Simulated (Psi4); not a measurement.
C3H8N (SMILES C[C](C)N), doublet, at a GFN2-xTB geometry.

The Psi4 input:
```
memory 2 GB

molecule {
0 2
C    -1.19900215   -0.83639300    0.12677471
C     0.01387559    0.02593350    0.15918196
C     1.35357790   -0.54836869   -0.14265299
N    -0.15604386    1.41099659    0.03001501
H    -1.00348330   -1.78518800    0.62292084
H    -1.52305459   -1.06507776   -0.90040408
H    -2.03019307   -0.34664268    0.63260756
H     1.47859716   -1.50511862    0.36093446
H     2.14235413    0.12417312    0.19219051
H     1.50113967   -0.72383813   -1.21961119
H     0.58823510    1.88250990   -0.46690228
H    -1.07199613    1.69517515   -0.29166300
}

set {
  basis def2-svpd
  reference uks
}

energy('r2scan')
print_variables()
```

### Question
What number of basis functions does R2SCAN/def2-SVPD in Psi4 give?

### Answer
144

### Question
Predict the <S^2> from R2SCAN/def2-SVPD.

### Answer
0.756

### Question
Give the total energy at the level R2SCAN/def2-SVPD.

### Answer
-173.613611 Ha

### Question
What is the computed nuclear repulsion energy (R2SCAN/def2-SVPD)?

### Answer
127.0686 Eh

These values belong to the state on which the SCF converged, which isn't shown to be the lowest.
